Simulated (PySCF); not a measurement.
## How the electrostatic solvation energy scales with the dielectric constant

System: CH4Si (SMILES C[SiH]), singlet, geometry from GFN2-xTB. Level: M062X/cc-pVDZ in PySCF. Sums are taken with unrounded values, so a last digit can differ.

IEF-PCM at a fixed geometry gives E(solvent) - E(gas) = -1.92 kcal/mol in dimethylsulfoxide (ε = 46.826). Other solvents: chloroform (ε = 4.7113), toluene (ε = 2.3741), n-hexane (ε = 1.8819).

### Question
Estimate the other solvents by scaling with f(ε) = (ε - 1)/(2ε + 1) (Onsager, for a dipole).

### Answer
f = 0.4842 for dimethylsulfoxide; each estimate is -1.92 × f(ε)/0.4842.
| solvent | f(ε) | estimate (kcal/mol) | IEF-PCM run (kcal/mol) |
|---|---|---|---|
| chloroform | 0.3561 | -1.41 | -1.35 |
| toluene | 0.2390 | -0.95 | -0.87 |
| n-hexane | 0.1851 | -0.73 | -0.67 |
The scaling leaves out higher multipoles, the cavity's shape and the solute's polarisation. Cavity and dispersion terms are in neither column.
